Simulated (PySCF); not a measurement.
NICS in rings of unrelated molecules.

NICS is the negative of the GIAO shielding at a point without a nucleus: at the ring centre (0) and 1 Å above and below it (1); zz is the component along the ring normal. Level: GIAO PBE0/pcSseg-1 (PySCF, non-relativistic, gas phase) on the GFN2-xTB geometries, one conformer each. Atom numbers follow the mapped SMILES.

Task: Order these rings by mean NICS(1)zz, lowest (most negative) first (ppm).
A. ring C4–C5–S6–C7–C8 in `[CH3:1][S@@:2](=[O:3])[c:4]1[cH:5][s:6][cH:7][c:8]1[OH:9]`
B. ring N2–C3–C4–N6–N7 in `[SiH3:1][n:2]1[cH:3][c:4]([Cl:5])[n:6][n:7]1`
C. ring C5–C6–C7 in `[CH3:1][NH:2][P:3]([CH3:4])[CH:5]1[CH2:6][CH2:7]1`
D. ring C2–C3–C4–C5–N7–N8 in `[SiH3:1][c:2]1[cH:3][cH:4][c:5]([Cl:6])[n:7][n:8]1`
E. ring C3–C4–C5–P6–C7–P9 in `[O:1]=[CH:2][c:3]1[cH:4][cH:5][p:6][c:7]([Cl:8])[p:9]1`
F. ring C4–C6–O7–C8–C9–Si10 in `[F:1][CH2:2][CH2:3][C@:4]1([F:5])[CH2:6][O:7][CH2:8][CH2:9][SiH2:10]1`
G. ring C4–C5–Si6 in `[CH3:1][CH2:2][O:3][C@H:4]1[CH2:5][SiH2:6]1`

Result: B (-32.1), D (-26.0), A (-24.6), C (-23.3), E (-21.6), G (-15.6), F (3.5).

| SMILES | ring | NICS(0) | NICS(1) | NICS(1)zz | HOMA | rms pucker (Å) | ring atoms with four or more neighbours |
| --- | --- | --- | --- | --- | --- | --- | --- |
| [SiH3]n1cc(Cl)nn1 | 5-membered ring with 3 N; formal bonds all aromatic | -12.8 | -12.9 | -32.1 | 0.92 | 0.00 | 0 |
| [SiH3]c1ccc(Cl)nn1 | 6-membered ring with 2 N; formal bonds all aromatic | -5.3 | -10.9 | -26.0 | 0.97 | 0.00 | 0 |
| C[S@@](=O)c1cscc1O | 5-membered ring with S; formal bonds all aromatic | -14.8 | -10.8 | -24.6 | 0.78 | 0.00 | 0 |
| CNP(C)C1CC1 | 3-membered carbocycle; formal bonds all single | -44.4 | -9.0 | -23.3 | – | 0.00 | 3 |
| O=Cc1ccpc(Cl)p1 | 6-membered ring with 2 P; formal bonds all aromatic | -6.2 | -9.4 | -21.6 | 0.81 | 0.00 | 0 |
| CCO[C@H]1C[SiH2]1 | 3-membered ring with Si; formal bonds all single | -25.0 | -8.0 | -15.6 | – | 0.00 | 3 |
| FCC[C@]1(F)COCC[SiH2]1 | 6-membered ring with O and Si; formal bonds all single | -1.2 | -1.4 | 3.5 | – | 0.23 | 5 |

NICS(0) gives another order. The isotropic NICS(1) gives another order. Over the 4 rings with a HOMA value its correlation coefficient with NICS(1)zz is -0.58. HOMA uses Krygowski's 1993 parameters; it is left out where a ring has a four-coordinate atom, a triple bond, no multiple bond or a kind of bond without parameters. NICS(1) and NICS(1)zz are means over the two faces.

Time and hardware: 7 timed runs behind this (PBE0/pcSseg-1 NMR shielding; inputs of 11 to 22 atoms) took 21 s to 3.8 min of wall time each (median 36 s), on one thread of various AMD EPYC, Arm Neoverse and Intel Xeon processors (where recorded). Some hosts were shared with other jobs, which can slow a run.
